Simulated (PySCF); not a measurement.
**Deuteron quadrupole couplings in (Me)2Zr(OSiH2)2O**

Compound: (Me)2Zr(OSiH2)2O, C2H10O3Si2Zr (singlet state).
Z-matrix (Å and degrees, PBE0-D3(BJ)/def2-SVP geometry), rows numbered from 1:
```
Zr
C   1  2.2249
C   1  2.2260  2  109.42
O   1  1.9491  2  111.72  3  -124.66
Si  4  1.6672  1  132.70  2  -115.89
O   5  1.6622  4  107.78  1    -2.13
Si  6  1.6616  5  139.51  4     0.63
O   7  1.6662  6  107.74  5     0.37
H   2  1.1062  1  111.08  3   -70.16
H   2  1.1070  1  110.10  3    48.32
H   2  1.1043  1  113.88  3   168.71
H   3  1.1065  1  110.59  2   -66.02
H   3  1.1040  1  114.12  2   173.02
H   3  1.1068  1  110.28  2    52.18
H   5  1.4870  4  109.63  1   116.34
H   5  1.4867  4  109.78  1  -120.71
H   7  1.4869  6  108.96  5  -118.56
H   7  1.4866  6  109.01  5   119.45
```

Level: PBE0/pcSseg-1 (def2-TZVP on Zr) (PySCF, non-relativistic but for the core potentials past Kr); Q(2H) = 0.00286 b; rigid geometry, the same for H and D, with no vibrational averaging.

Task: What are Vzz, η and χzz (234.96 MHz × Q × Vzz) at all hydrogens?

Result: 
| atom | bonded to | bond length (Å) | Vzz (au) | η | χzz (kHz) |
| --- | --- | --- | --- | --- | --- |
| H9 | C2 | 1.106 | 0.2971 | 0.05 | 200 |
| H10 | C2 | 1.107 | 0.2958 | 0.05 | 199 |
| H11 | C2 | 1.104 | 0.3006 | 0.05 | 202 |
| H12 | C3 | 1.107 | 0.2964 | 0.05 | 199 |
| H13 | C3 | 1.104 | 0.3011 | 0.05 | 202 |
| H14 | C3 | 1.107 | 0.2961 | 0.05 | 199 |
| H15 | Si5 | 1.487 | 0.1390 | 0.01 | 93 |
| H16 | Si5 | 1.487 | 0.1392 | 0.01 | 94 |
| H17 | Si7 | 1.487 | 0.1391 | 0.01 | 93 |
| H18 | Si7 | 1.487 | 0.1393 | 0.01 | 94 |

Task: Average by the element that carries the hydrogen.

Result: on C: 200 kHz over 6 positions, mean bond length 1.106 Å; on Si: 93 kHz over 4 positions, mean bond length 1.487 Å.

Task: A static deuteron (I = 1) shows a doublet split by (3/2)χ, (3/4)χ(1 + η) and (3/4)χ(1 − η) with the field along z, y and x of the gradient. What are these for H17?

Result: With |χ| = 93.4 kHz and η = 0.006: 140, 71 and 70 kHz, to first order and without motion.

Isolated species at its PBE0-D3(BJ)/def2-SVP geometry, gas phase. Atoms past krypton carry effective core potentials; spin–orbit coupling is left out. A larger basis could move these couplings by a tenth or more.

Time and hardware: the PBE0/pcSseg-1 Zr:def2-TZVP NMR shielding run behind this (18 atoms in its input) needed 3 min of wall time on one thread of Intel Xeon at 2.5 GHz, with a peak memory of 1.4 GiB. The host was shared with other jobs, which can slow a run.
